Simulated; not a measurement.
Reactions of C$_{3}$H$_{7}$FSi (`CC([SiH3])=CF`).

Gas-phase electronic energies from the program, PBE0-D4/def2-TZVP geometries. CCSD(T)/CBS adds triple-zeta CCSD(T) − MP2 to the extrapolated MP2 energy (def2 sets, frozen cores). This one scheme is used for every species. Double bonds are as drawn, so ΔE can hold a change between cis and trans. Functionals use def2-TZVPP. For Ge outer-core shells are correlated without core-valence functions, which leaves a few kJ/mol of doubt a bond. Scalar relativity is left out up to krypton. One conformer a species, not always the lowest. Close contacts that the SMILES don't draw, and that count in the energies: H···Al 2.00 Å in `C[SiH]([AlH2])N[SiH3]`.

```tsv
reaction	CCSD/CBS(def2) (kcal/mol)	B2PLYP (kcal/mol)	r2SCAN-D4 (kcal/mol)	ωB97X-V (kcal/mol)
`C/C([SiH3])=C\F` + `N=C(N)O` → `N=C(N)O[SiH3]` + `C/C=C\F`	-18.9	-18.9	-17.5	-17.9
`C/C([SiH3])=C\F` + `C[SiH](N)[AlH2]` → `C[SiH]([AlH2])N[SiH3]` + `C/C=C\F`	-16.7	-15.8	-17.2	-16.4
`C/C([SiH3])=C\F` + `OB(Cl)Cl` → `[SiH3]OB(Cl)Cl` + `C/C=C\F`	-21.0	-20.8	-19.0	-19.7
`C/C([SiH3])=C\F` + `CC(=O)O` → `CC(=O)O[SiH3]` + `C/C=C\F`	-18.9	-18.7	-17.2	-17.8
`C/C([SiH3])=C\F` + `[CH2]1[NH][GeH2]1` → `C[N]1[CH2][GeH2]1` + `F/C=C/[SiH3]`	7.8	7.4	8.2	7.7
`C/C([SiH3])=C\F` + `BN(C)[SiH2]Cl` → `BN([SiH3])[SiH2]Cl` + `CC(C)=CF`	-19.7	-18.6	-18.3	-18.4
`C/C([SiH3])=C\F` + `CC(O)F` → `COC(C)F` + `F/C=C/[SiH3]`	11.4	10.5	11.2	10.5
`C/C([SiH3])=C\F` + `BN` → `BN/C(C)=C\F` + SiH₄	10.9	10.3	9.8	10.0
`C/C([SiH3])=C\F` + `O[SiH2][NH][AlH2]` → `[AlH2][NH][SiH2]O[SiH3]` + `C/C=C\F`	-25.2	-25.1	-23.3	-24.0
`C/C([SiH3])=C\F` + `[OH][Al]([OH])[F]` → `[OH][Al]([F])[O][SiH3]` + `C/C=C\F`	-25.8	-25.8	-23.8	-24.5
```

(1) Give the CCSD(T)/CBS values in the same order. (Estimate.)

Largest T1 diagnostic: 0.015, for `CC(=O)O`.

## Answers

(1) The program gave: -18.2, -16.8, -20.1, -18.2, 7.9, -19.2, 11.6, 10.7, -24.1, -24.6 kcal/mol.

Wall times of runs on species here (5 to 15 atoms): PBE0-D4/def2-TZVPP single point (25 runs), 0.45 to 10 s each on 2 to 4 threads, plus one NVIDIA H100 GPU for one of the runs; PBE0-D4/def2-TZVP vibrational analysis (18 runs), 9 s to 3.9 min each on 2 to 4 threads. They ran on various AMD EPYC, Arm Neoverse and Intel Xeon processors (where recorded). Some hosts and some GPUs were shared, and the program was a development build.
